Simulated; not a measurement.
Geometry optimisation, DFT PBE, scalar-relativistic, plane waves, PAW.

The input (input.yaml):

```yaml
accuracy: low
crystal:
  lattice:
    - [6.269221, 0.0, 0.0]
    - [0.0, 6.269221, 0.0]
    - [0.0, 0.0, 6.269221]
  atoms:
    - { symbol: O, position: [0.051712, 0.1983358, 0.2329202] }
    - { symbol: H, position: [0.0298645, 0.343407, 0.1844865] }
    - { symbol: H, position: [0.1652823, 0.210373, 0.3369668] }
    - { symbol: O, position: [0.4216124, 0.7549692, 0.7393956] }
    - { symbol: H, position: [0.3844888, 0.8725275, 0.8325121] }
    - { symbol: H, position: [0.3098902, 0.6511225, 0.7639474] }
    - { symbol: O, position: [0.7996455, 0.7059415, 0.4748503] }
    - { symbol: H, position: [0.8758977, 0.5785875, 0.4320091] }
    - { symbol: H, position: [0.6512424, 0.6706808, 0.4503146] }
    - { symbol: O, position: [0.5174258, 0.9104437, 0.1350582] }
    - { symbol: H, position: [0.5863549, 1.0059007, 0.0350306] }
    - { symbol: H, position: [0.5438503, 0.7698172, 0.076794] }
    - { symbol: O, position: [0.6907404, 0.2770452, 0.4756588] }
    - { symbol: H, position: [0.7883196, 0.1633495, 0.4379711] }
    - { symbol: H, position: [0.605331, 0.2967045, 0.3484285] }
    - { symbol: O, position: [0.7471632, 0.4398236, 0.9035108] }
    - { symbol: H, position: [0.8814282, 0.372879, 0.9403907] }
    - { symbol: H, position: [0.6731573, 0.3321958, 0.820999] }
    - { symbol: Li, position: [0.0341262, 0.9562201, 0.9154806] }
    - { symbol: Cl, position: [0.1995843, 0.659027, 0.2284867] }
basis:
  ecutwfc: 420.0
kpoints:
  mp_grid: { grid: [1, 1, 1] }
hamiltonian:
  xc: pbe
scf:
  occupations: { method: fermi_dirac, width: 0.05 }
  lower_state_search: "off"
relax:
  f_tol: 0.3
  max_steps: 15
  adjacent_minimum: "off"
```

Run as:

```bash
$ dft run input.yaml --threads 1 --pin off --max-ram 3072MiB --backend cpu --events-out ev --progress --plain --runs-dir out
```

Where does it end, and by what steps?

The run ended unconverged. The force dipped under the threshold on the way, but the program's further checks kept it going. Limits of this set-up: coarse k mesh, low accuracy level. After 15 steps the energy has fallen by 4.845 eV; Li19 moved furthest, 1.68 Å. Joined: O4–Li19, O10–Li19.

```tsv
step	energy less start (eV)	largest force component (eV/Å)	accepted
0	0.0000	1.436	yes
1	-1.0957	1.127	yes
2	-1.8332	1.548	yes
3	-2.5509	1.777	yes
4	-3.0614	2.461	yes
5	-3.4637	1.725	yes
6	-3.8148	1.084	yes
7	-4.0248	0.925	yes
8	-4.2308	1.076	yes
9	-4.3813	1.038	yes
10	-4.5156	0.563	yes
11	-4.6147	0.268	yes
12	-4.6147	0.267	yes
13	-4.7040	0.345	yes
14	-4.7815	0.505	yes
15	-4.8448	0.463	yes
```

```xyz
20
Lattice="6.2692 0.0000 0.0000 0.0000 6.2692 0.0000 0.0000 0.0000 6.2692" Properties=species:S:1:pos:R:3
O 0.532 0.536 1.968
H 0.740 1.495 1.863
H 0.835 0.263 2.858
O 1.610 5.543 4.632
H 2.560 5.613 4.907
H 1.420 4.587 4.736
O 4.791 4.636 2.202
H 5.622 4.269 1.801
H 4.313 3.845 2.534
O 3.396 6.130 0.392
H 3.935 6.921 0.113
H 3.968 5.554 0.969
O 3.825 1.748 3.075
H 4.461 1.103 2.696
H 3.185 1.888 2.346
O 4.659 2.069 5.771
H 5.513 2.500 5.981
H 4.488 2.168 4.814
Li 1.491 5.771 6.807
Cl 1.079 3.383 0.754
```

Run time: 27 s on 1 thread of Arm Neoverse V1, with other jobs on the host, peak memory 0.34 GiB.
